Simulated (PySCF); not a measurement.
# Magnetisability: C4H9BSe

Geometry:
| atom | x (Å) | y (Å) | z (Å) |
| --- | --- | --- | --- |
| B1 | 1.672 | -0.993 | -0.087 |
| C2 | 1.067 | 0.203 | 0.717 |
| C3 | 0.113 | 1.227 | 0.139 |
| C4 | -0.898 | 0.507 | -0.748 |
| C5 | -1.493 | -0.647 | 0.047 |
| Se6 | -0.049 | -1.396 | 1.181 |
| H7 | 2.589 | -1.556 | 0.389 |
| H8 | 1.404 | -1.181 | -1.213 |
| H9 | 1.574 | 0.557 | 1.614 |
| H10 | 0.680 | 1.961 | -0.437 |
| H11 | -0.415 | 1.758 | 0.938 |
| H12 | -0.392 | 0.124 | -1.634 |
| H13 | -1.689 | 1.184 | -1.074 |
| H14 | -1.897 | -1.436 | -0.588 |
| H15 | -2.272 | -0.305 | 0.732 |

Theory: GIAO B3LYP/pcSseg-1 magnetisability, rotational g tensor and spin-rotation constants, non-relativistic, gas phase in PySCF. Geometry: GFN2-xTB.

The bonding changed while the geometry was optimised; results refer to the coordinates, not to the name. The calculation is non-relativistic, which matters for the atoms heavier than Zn.

**Question.** What are the magnetisability and the molar susceptibility?

**Answer.** Isotropic -1474 × 10⁻³⁰ J/T², or -88.8 × 10⁻⁶ cm³/mol; principal values -1605, -1452, -1366 × 10⁻³⁰ J/T², anisotropy 210 × 10⁻³⁰ J/T² (root of half the summed squared differences of the principal values). The susceptibility is in cgs units.

**Question.** Split it along the inertial axes a, b, c into diamagnetic and paramagnetic parts about the centre of mass, with the quadrupole moment.

**Answer.** 
```csv
axis,χ (10⁻⁶ cm³/mol),diamagnetic (10⁻⁶ cm³/mol),paramagnetic (10⁻⁶ cm³/mol),summed x² of all electrons (Å²),quadrupole Θ (D Å)
a,-91.7,-450.0,358.3,105.7,+2.25
b,-90.6,-591.9,501.3,72.3,-0.02
c,-84.0,-755.2,671.3,33.8,-2.23
```
Anisotropies 2χaa − χbb − χcc = -8.8 and 2χbb − χaa − χcc = -5.6 × 10⁻⁶ cm³/mol. Θ is traceless in Buckingham's convention.

**Question.** And the rotational g tensor?

**Answer.** 
```
axis  rotational constant (GHz)        g  nuclear part  electronic part
   a                     3.6802  -0.0020        0.6174          -0.6194
   b                     2.4254  -0.0010        0.5702          -0.5712
   c                     1.8129  -0.0053        0.5664          -0.5717
```
Asymmetric top; isotopes 11B, 12C, 1H, 80Se; no vibrational averaging.

Run time: the PySCF run behind this (15 atoms in its input) took 18 s on one thread of AMD EPYC 9R45, with a peak memory of 0.84 GiB. The host was shared, so the time is rough.
